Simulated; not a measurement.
```yaml
crystal:
  periodic: [false, false, false]
  atoms:
    - {symbol: Al, position_ang: [-1.333484, 0.912458, 0.451890]}
    - {symbol: Cl, position_ang: [-3.013050, 2.061583, 1.020444]}
    - {symbol: N, position_ang: [-0.143177, 1.322753, -1.019248]}
    - {symbol: Al, position_ang: [-0.194324, -0.529894, -1.579975]}
    - {symbol: Cl, position_ang: [-0.438648, -1.197435, -3.569785]}
    - {symbol: N, position_ang: [-1.383017, -0.940688, -0.107730]}
    - {symbol: Al, position_ang: [0.143330, -1.324108, 1.020388]}
    - {symbol: Cl, position_ang: [0.324075, -2.991836, 2.305190]}
    - {symbol: N, position_ang: [0.193957, 0.529306, 1.578432]}
    - {symbol: Al, position_ang: [1.384507, 0.941563, 0.107765]}
    - {symbol: Cl, position_ang: [3.127674, 2.127944, 0.243927]}
    - {symbol: N, position_ang: [1.332266, -0.911368, -0.451288]}
    - {symbol: H, position_ang: [-0.230835, 2.131647, -1.642396]}
    - {symbol: H, position_ang: [-2.228748, -1.515756, -0.173629]}
    - {symbol: H, position_ang: [0.312953, 0.852874, 2.543549]}
    - {symbol: H, position_ang: [2.146521, -1.469033, -0.727524]}
basis:
  gaussian: {orbitals: def2-TZVP}
magnetization: {spin_polarized: true, initial_magnetization: 2}
hamiltonian: {xc: pbe0, dispersion: d4}
scf: {omitted_lower_state_checks: [starts]}
output: {orbitals: {seedname: orbitals}}
```

```sh
$ dft run in.yaml --threads 4 --pin off --events-out ev --progress --plain --max-ram 6963MiB
```

(1) Does this run fit into the memory that it is given?

Results:

(1) No. It has 444 basis functions, and the program plans for 8 GiB where 7 GiB are given.

Time and hardware: the PBE0-D4/def2-TZVP single point behind this (16 atoms in its input) lasted 9.5 s of wall time on 4 threads of Arm Neoverse V1. The host was shared, so the time is rough. The program was a development build.
